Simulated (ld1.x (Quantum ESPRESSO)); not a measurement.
**Pseudopotential generation for samarium (Sm): TM, PBEsol, scalar-relativistic.**

Sm, norm-conserving Troullier–Martins (Kleinman–Bylander form), made with ld1.x (Quantum ESPRESSO) 7.5 (PBEsol, scalar-relativistic). Core [Kr] 4d10 4f5, reference 5s2 5p6 5d1.5 6s1.5 6p0. Waves: 5p (bound): rc 2.65 bohr; 5d (bound): rc 3.40 bohr; 5s (bound): rc 1.25 bohr. Local part: the s channel. Core correction: Bessel-smoothed model core inside 1.25 bohr.

Occupied shells without a wave of their own: 6s. They enter only through the test configuration that unscreens the potential, and ld1.x also counts them in the model core charge.

All-electron outer shells of the reference configuration (PBEsol, scalar-relativistic, ld1.x):

```
shell  level (eV)  outermost node (bohr)  outermost maximum (bohr)
   4d     -134.52                   0.28                      0.58
   5s      -45.92                   0.68                      1.25
   5p      -25.25                   0.73                      1.42
   4f       -7.19                      –                      0.61
   6s       -3.75                   1.67                      3.53
   5d       -2.29                   0.83                      2.03
   6p       -1.19                   2.00                      4.76
```

(1) Estimate the cutoffs (Ry, on a coarse ladder) from which the occupation-weighted sum of valence levels, in a spherical-Bessel basis at the reference potential, stays within 10 and 1 mRy of its value at 400 Ry.

(2) What does a ghost test show?

(3) Which valence shell sets the plane-wave cutoff?

(4) Tests: 5s2 5p6 5d1 6s2 6p0; 5s2 5p6 5d1 6s1 6p0; 5s2 5p6 5d1 6s0 6p0; 5s1 5p6 5d1 6s2 6p0; 5s2 5p6 5d0 6s2 6p1; 5s2 5p6 5d0 6s2 6p0; 5s2 5p6 5d1 6s0 6p1. Which has the largest error in its energy relative to the reference configuration, and how large is it?

## Answers

(1) 60 Ry and 120 Ry.

(2) No extra level below or beside the all-electron valence levels (p, d, s, f tested).

(3) 5s: its level needs 110 Ry to come within 1 mRy, against 55 Ry for 6s.

(4) 5s2 5p6 5d1 6s0 6p0, with -679 meV (all-electron minus pseudo) on +17.52 eV.

ld1.x takes every shell without a wave as core, so the model core holds the 6s electrons as well and exchange and correlation see them twice. This cancels in the reference configuration, but the file is broken for other ones, and its errors say nothing about a proper core correction.

Run time: the calculation behind this took 2 s (wall time) on one thread (processor not recorded).
